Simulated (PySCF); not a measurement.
Spectra and structures to be paired. Method: TDDFT CAM-B3LYP/def2-SVPD, vertical, gas phase, core orbitals frozen in the response in PySCF. Geometries: GFN2-xTB; one conformer of each isolated species. Triplets are in the Tamm–Dancoff approximation.

A. `C[Si@](N)([SiH3])NC=O`
B. `[H]/N=C\[SiH2]/C=N/C`
C. `[H]/N=C/C(=C)O[SiH2]O`
D. `C=NC(=O)CO[SiH3]`

Lowest singlet levels (six at most, fewer where fewer were computed) with oscillator strengths:

1. 221 nm (f 0.005); 200 nm (f 0.029); 186 nm (f 0.042); 181 nm (f 0.013); 175 nm (f 0.077); 171 nm (f 0.028); T1 5.17 eV
2. 245 nm (f 0.001); 232 nm (f 0.323); 192 nm (f 0.005); 184 nm (f 0.013); 177 nm (f 0.030); 166 nm (f 0.064); T1 3.14 eV
3. 270 nm (f 0.000); 226 nm (f 0.013); 207 nm (f 0.003); 191 nm (f 0.001); 181 nm (f 0.025); 174 nm (f 0.090); T1 4.01 eV
4. 299 nm (f 0.004); 283 nm (f 0.002); 205 nm (f 0.048); 191 nm (f 0.092); 182 nm (f 0.061); 176 nm (f 0.012); T1 3.36 eV

Task: Match each spectrum to its molecule.

Result: 1 = A, 2 = C, 3 = D, 4 = B.
- A: S1 at 5.60 eV, HOMO→LUMO+1 (34%), HOMO→LUMO+3 (20%), HOMO-1→LUMO+3 (12%); Löwdin shares by element: HOMO silicon 30%, nitrogen 25% or more, oxygen 19% (atoms not listed hold the other 26%); LUMO silicon 34%, hydrogen 9% or more, nitrogen 9% or more (atoms not listed hold the other 47%); HOMO -8.38 and LUMO 0.80 eV.
- B: S1 at 4.15 eV, HOMO→LUMO (70%), HOMO-1→LUMO+1 (15%), HOMO→LUMO+1 (9%); Löwdin shares by element: HOMO nitrogen 53%, carbon 14% or more, silicon 9% (atoms not listed hold the other 24%); LUMO nitrogen 36%, carbon 35% or more (atoms not listed hold the other 29%); HOMO -8.30 and LUMO -0.13 eV.
- C: S1 at 5.06 eV, HOMO-2→LUMO (57%), HOMO-1→LUMO (34%); Löwdin shares by element: HOMO carbon 54% or more, oxygen 20% or more, nitrogen 8% (atoms not listed hold the other 18%); LUMO carbon 59%, nitrogen 26%; HOMO -8.60 and LUMO -0.65 eV.
- D: S1 at 4.59 eV, HOMO-2→LUMO (53%), HOMO→LUMO (43%); Löwdin shares by element: HOMO oxygen 37%, silicon 14%, nitrogen 10% (atoms not listed hold the other 39%); LUMO carbon 40% or more, nitrogen 34%, hydrogen 16% or more; HOMO -9.13 and LUMO -0.59 eV.

Run times: 4 timed runs behind this (TDDFT CAM-B3LYP/def2-SVPD; inputs of 14 to 17 atoms) took 55 s to 1.8 min of wall time each, on one thread of Arm Neoverse N1. The hosts were shared, so the times are rough.
